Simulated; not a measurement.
Reactions of CH8AlNSi, SMILES `CN[SiH2][AlH2]`.

Calculated with an electronic-structure code (gas phase, PBE0-D4/def2-TZVP geometries, no zero-point term in ΔE). CCSD(T)/CBS adds triple-zeta CCSD(T) − MP2 to the extrapolated MP2 energy (def2 sets, frozen cores). This one scheme is used for every species, atoms too. Double bonds are as drawn, so ΔE can hold a change between cis and trans. DFT in def2-TZVPP. Open shells (•) are unrestricted, without spin–orbit coupling. Spin–orbit coupling would lower the free atoms: a little for Al, C, Si. def2 core potentials past Kr. Bonds to I are less sure, by a few kJ/mol each and by 10 to 20 or more in all where they break to atoms, as the def2 sets lack core-valence functions. Each species was taken in one conformer, which may not be the lowest. Close contacts that the SMILES don't draw, and that count in the energies: O···B 1.68 Å in `BCO`.

| reaction | CCSD(T)/CBS(def2) (eV) |
| --- | --- |
| `CN[SiH2][AlH2]` + `C=N` → `C=N[SiH2]NC` + `[AlH3]` | -0.61 |
| `CN[SiH2][AlH2]` → Al• + C• + 8 H• + N• + Si• | ? |
| `CN[SiH2][AlH2]` + `[OH][AlH2]` → `[AlH2][O][SiH2][AlH2]` + CH₃NH₂ | -0.65 |
| `CN[SiH2][AlH2]` + silanol → `[AlH2][SiH2]O[SiH3]` + CH₃NH₂ | -0.64 |
| `CN[SiH2][AlH2]` + `O/C=N/[SiH3]` → `[AlH2][O]/C=N\[SiH3]` + `CN[SiH3]` | -1.36 |
| `CN[SiH2][AlH2]` + `BCO` → `BCO[SiH2][AlH2]` + CH₃NH₂ | -0.41 |
| `CN[SiH2][AlH2]` + H₂ → `[AlH2][SiH3]` + CH₃NH₂ | ? |
| `CN[SiH2][AlH2]` + CH₃NH₂ → `CN[SiH2]NC` + `[AlH3]` | ? |
| `CN[SiH2][AlH2]` → `[AlH2][SiH3]` + `C=N` | 1.57 |
| `CN[SiH2][AlH2]` + HI → `[AlH2][I]` + `CN[SiH3]` | -1.79 |

(1) Fill in the missing values. (An estimate is asked.)

Largest T1 diagnostic: 0.018, for Al•.

Results:

(1) The calculation gave: `CN[SiH2][AlH2]` → Al• + C• + 8 H• + N• + Si•: +39.11 eV; `CN[SiH2][AlH2]` + H₂ → `[AlH2][SiH3]` + CH₃NH₂: +0.11 eV; `CN[SiH2][AlH2]` + CH₃NH₂ → `CN[SiH2]NC` + `[AlH3]`: -0.78 eV.

Wall times of runs on species here (2 to 15 atoms): PBE0-D4/def2-TZVPP single point (19 runs), 0.05 to 5.5 s each; PBE0-D4/def2-TZVP relaxation (19 runs), 0.15 to 71 s each; CCSD(T)/def2-TZVPP single point (19 runs), 0.1 s to 19 min each; PBE0-D4/def2-TZVP vibrational analysis (13 runs), 0.15 s to 2.8 min each. They ran on 2 to 4 threads of various Arm Neoverse processors (where recorded). Some hosts were shared, and the program was a development build.
